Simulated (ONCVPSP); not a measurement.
At (Z = 85): ONCV pseudisation with PBE, scalar-relativistic reference atom.

- Element: At
- Generator: ONCVPSP 4.0.1
- Type: optimised norm-conserving Vanderbilt (ONCV)
- Functional: PBE
- Relativity: scalar-relativistic
- Frozen core: [Kr] 4d10 4f14
- Valence charge: 25
- Reference configuration: 5s2 5p6 5d10 6s2 6p4 (charge +1)
- Partial waves: 5s+6s: rc 1.45 bohr, ncon 4, nbas 8, qcut 9.1 1/bohr, 2 projectors; 5p+6p: rc 1.40 bohr, ncon 4, nbas 7, qcut 8 1/bohr, 2 projectors; 5d: rc 1.70 bohr, ncon 4, nbas 9, qcut 9.5 1/bohr, 2 projectors, debl 0.8 Ha; f scattering state at 0.05 Ha: rc 1.40 bohr, ncon 4, nbas 7, qcut 7.4 1/bohr, 1 projector
- Local potential: polynomial inside 0.95 bohr (lpopt 5, dvloc0 6 Ha)
- Core correction: none

In the d channel the program set the typed energies aside and used -1.785, 0.250 Ha.

(1) Estimate the cutoffs (Ha) at which the residual kinetic energy of the hardest occupied pseudo-wave falls to 1 and 0.1 mHa per electron.

(2) What does a ghost test show?

(3) Tests: 5s2 5p6 5d10 6s2 6p5; 5s2 5p6 5d10 6s2 6p3; 5s2 5p6 5d10 6s2 6p2; 5s2 5p6 5d9 6s2 6p6. Which has the largest error in its energy relative to the reference configuration, and how large is it?

Answers

(1) 31 Ha and 37 Ha.

(2) No bound ghost flagged; GHOST(+) flagged for s at 170.8 eV.

(3) 5s2 5p6 5d10 6s2 6p2, with -23 meV (all-electron minus pseudo) on +46.33 eV.

The ONCVPSP run behind this needed 5.8 s on one thread (processor not recorded).
